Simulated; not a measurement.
All-electron atom: neutral neptunium in [Rn] 5f4 6d1 7s2. Calculated with a radial shooting solver on a logarithmic mesh with Libxc functionals: Dirac Kohn-Sham, PBE, spin-unpolarised, spherical densities, point nucleus; open shells are shared between the two j in proportion to 2j + 1.

Spin-orbit splittings of the eigenvalues, e(l+1/2) - e(l-1/2), with zeta = 2 splitting/(2l+1) and mean radii in bohr:

shell  occ.  splitting (eV)  zeta (eV)  <r> j=l-1/2  <r> j=l+1/2
2p        6            4042       2695      0.04493      0.05531
3p        6           934.1      622.7       0.1359       0.1546
3d       10           188.2      75.29       0.1332       0.1387
4p        6           244.9      163.2       0.3126       0.3493
4d       10           44.85      17.94       0.3456       0.3566
4f       14           11.80      3.371       0.3448       0.3502
5p        6               ?          ?       0.6790       0.7581
5d       10           8.732      3.493       0.8465       0.8744
5f        4          0.9633     0.2752        1.392        1.443
6p        6           9.584      6.389        1.610        1.854
6d        1          0.5152     0.2061        3.118        3.359

Estimate the 5p splitting.

Answer. 58.71 eV (zeta = 39.14 eV).

Cost: the calculation behind this took 4 s of wall time on one thread (processor not recorded).
